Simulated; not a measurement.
Caution: the restricted solution is unstable towards spin-unrestricted or complex orbitals, so a lower solution exists and this singlet may not be the ground state.  By single points with B3LYP-D3(BJ)/def2-SVP this is an excited spin state. Its broken-symmetry solution at this geometry lies 1.21 eV above the relaxed state of multiplicity 3. The geometry has D2d symmetry (within 0.05 Å) and had no frequency check at the DFT level, so a distortion to lower symmetry isn't ruled out.

B3LYP has the VWN-RPA correlation part, as in Gaussian. 

Z-matrix (Å, degrees):
```
Cr
C 1 1.9358
H 2 1.1106 1 117.65
H 2 1.1107 3 111.28 1 139.80
H 2 1.1249 3 109.34 4 120.94
C 1 1.9358 2 103.62 3 68.72
H 6 1.1106 1 117.65 2 68.72
H 6 1.1107 7 111.28 1 139.80
H 6 1.1249 7 109.34 8 120.94
C 1 1.9358 2 112.42 3 -53.04
H 10 1.1106 1 117.64 2 -53.05
H 10 1.1107 11 111.27 1 139.80
H 10 1.1249 11 109.34 12 120.94
C 1 1.9358 2 112.52 3 -169.59
H 14 1.1106 1 117.64 2 -169.59
H 14 1.1107 15 111.27 1 139.79
H 14 1.1249 15 109.34 16 120.94
```
Charge 0, spin multiplicity 1.

**Question.** What HOMO, HOMO–LUMO gap and total energy does the program with B3LYP-D3(BJ)/def2-SVP // PBE-D3(BJ)/def2-SVP give?

**Answer.** 
```
Quantity              Value
-------------  ------------
HOMO               -5.15 eV
HOMO–LUMO gap       2.91 eV
total energy   -32756.76 eV
```
